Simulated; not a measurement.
Someone proposes this structure and relaxes it. MoS2, start arrangement: planar ring, atoms in the order S-Mo-S.

```xyz
3

S      1.4182     0.0000     0.0000
Mo    -0.7091     1.2282     0.0000
S     -0.7091    -1.2282     0.0000
```
Charge 0, spin multiplicity 1.

Level of theory: PBE-D3(BJ)/def2-TZVP with def2 ECPs, restricted.

After 7 energy evaluations the energy has fallen by 115.1 kJ/mol and the network of the start is kept, and the end is planar, 3 bonds (1 Mo with 2 neighbours, 2 S with 2 neighbours). The end point (C2v): first-order saddle, 99i cm⁻¹. The lowest imaginary mode moves mainly S1, S3. The symmetry of the start probably held the run here.
Pushed off the saddle, the structure relaxes by a further 0.21 kJ/mol and now the bonds are those of the previous point: planar, 3 bonds (1 Mo with 2 neighbours, 2 S with 2 neighbours) (now against before: Mo–S 2.15/2.29 against 2.22 Å). The end point (Cs): minimum.

Final geometry:
Bonds (Å): S1–Mo2 2.153, S1–S3 2.100, Mo2–S3 2.287; angles (°): Mo2–S1–S3 65.0, S1–Mo2–S3 56.4, S1–S3–Mo2 58.6.

Another start of this set ends 235.5 kJ/mol lower at this level (a bent chain S–Mo–S; C2v). Spin–orbit coupling is left out, which matters for heavy atoms. The multiplicity was held at 1; other spin states were not compared, and one may lie lower. Bonds are judged by distance (1.2 times the sum of covalent radii, 1.32 for bridging hydrogen, 1.5 where pieces are held stiffly; atoms across a flat four-ring of two O, N, S or halogen bridges, and doubly bridged s-block atoms, are not joined).
